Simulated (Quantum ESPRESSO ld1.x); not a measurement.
All-electron atom: Md+ in [Rn] 5f(5/2: 6, 7/2: 7) 7s1.

All-electron calculation, Dirac Kohn-Sham, PW91, spin-unpolarised, spherical densities, point nucleus. Program: ld1.x of Quantum ESPRESSO 7.5.

Energy parts (Ry):
part                      energy
total                  -71720.97
kinetic                 93779.08
electron-nucleus      -190678.63
Hartree                 26329.30
exchange-correlation    -1150.72

Orbitals (lengths in bohr, moments of r in powers of bohr; <r^-3> diverges for s and p1/2):
orbital  occ.  eigenvalue (Ry)  <r^-3>      <r^2>   <1/r>
1s1/2       2         -10749.8       -  0.0001977   148.1
2s1/2       2         -2082.83       -   0.002867   38.27
2p1/2       2         -2012.83       -   0.001932   38.06
2p3/2       4         -1559.23   49880   0.003089   25.42
3s1/2       2         -540.970       -    0.01867   13.71
3p1/2       2         -509.436       -    0.01662   13.57
3p3/2       4         -402.362   12900    0.02264   10.21
3d3/2       4         -354.904    2318    0.01678   10.11
3d5/2       6         -334.545    1678    0.01835   9.509
4s1/2       2         -145.192       -    0.08501   5.869
4p1/2       2         -130.661       -    0.08389   5.743
4p3/2       4         -101.461    3584     0.1094   4.593
4d3/2       4         -79.1501   616.7     0.1063   4.421
4d5/2       6         -74.0103   432.9     0.1139   4.209
4f5/2       6         -44.6066   112.8     0.1025   3.973
4f7/2       8         -43.1703   104.2     0.1060   3.894
5s1/2       2         -33.7806       -     0.3458   2.666
5p1/2       2         -27.7759       -     0.3682   2.548
5p3/2       4         -20.1481   929.4     0.4814   2.105
5d3/2       4         -11.5230   137.5     0.5797   1.885
5d5/2       6         -10.4028   94.46     0.6262   1.799
5f5/2       6         -0.98042   13.10      1.413   1.266
5f7/2       7         -0.82308   11.57      1.555   1.220
6s1/2       2         -5.04263       -      1.694   1.100
6p1/2       2         -3.26701       -      2.132  0.9711
6p3/2       4         -2.12241   126.2      3.152  0.7731
7s1/2       1         -0.71487       -      13.41  0.3635

The highest occupied level is 7s1/2 at -9.726 eV. Summed over all electrons, <r^2> = 66.17 bohr^2, which gives a Langevin (diamagnetic) susceptibility term of -52.4 x 10^-6 cm^3/mol. The density falls to 0.001 e/bohr^3 at r = 4.32 bohr.

Timing: the run behind this took 2.2 s on one thread (processor not recorded).
